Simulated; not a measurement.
Ca2+, configuration [Ar]. Method: Dirac Kohn-Sham, PBE, spin-unpolarised, spherical densities, point nucleus; computed with a radial shooting solver on a logarithmic mesh with Libxc functionals.

Radial electron density D(r) = 4 pi r^2 rho(r):

```
   r/bohr * D(r) (the largest magnitude, 24.6, reaches the edge; | marks zero)
 0.005701 |   *
 0.006428 |    *
 0.007247 |     *
 0.008171 |       *
 0.009213 |        *
  0.01031 |          *
  0.01162 |            *
   0.0131 |               *
  0.01477 |                  *
  0.01652 |                     *
  0.01863 |                        *
    0.021 |                            *
  0.02368 |                                *
   0.0267 |                                     *
  0.02986 |                                        *
  0.03367 |                                            *
  0.03796 |                                               *
   0.0428 |                                                  *
  0.04788 |                                                   *
  0.05398 |                                                    *
  0.06086 |                                                   *
  0.06862 |                                                 *
  0.07737 |                                              *
  0.08654 |                                           *
  0.09758 |                                        *
     0.11 |                                      *
    0.124 |                                     *
   0.1387 |                                      *
   0.1564 |                                         *
   0.1764 |                                             *
   0.1989 |                                                 *
   0.2242 |                                                     *
   0.2508 |                                                      *
   0.2828 |                                                     *
   0.3188 |                                                *
   0.3595 |                                          *
   0.4021 |                                  *
   0.4533 |                         *
   0.5111 |                  *
   0.5763 |              *
   0.6498 |            *
   0.7268 |             *
   0.8195 |               *
   0.9239 |                *
    1.042 |                *
    1.165 |               *
    1.314 |             *
    1.481 |          *
     1.67 |      *
    1.883 |    *
    2.106 |  *
    2.375 |*
    2.677 |*
    3.019 *
    3.377 *
    3.807 *
    4.293 *
```

D(r) has 3 maxima, at r = 0.0527, 0.255, 1.01 bohr, and minima at 0.123, 0.660 bohr, inside which lie 2.16, 10.34 electrons.

The calculation behind this took 0.07 s (wall time) on one thread of Intel Xeon Platinum 8488C. The host was shared with other jobs, which can slow a run.
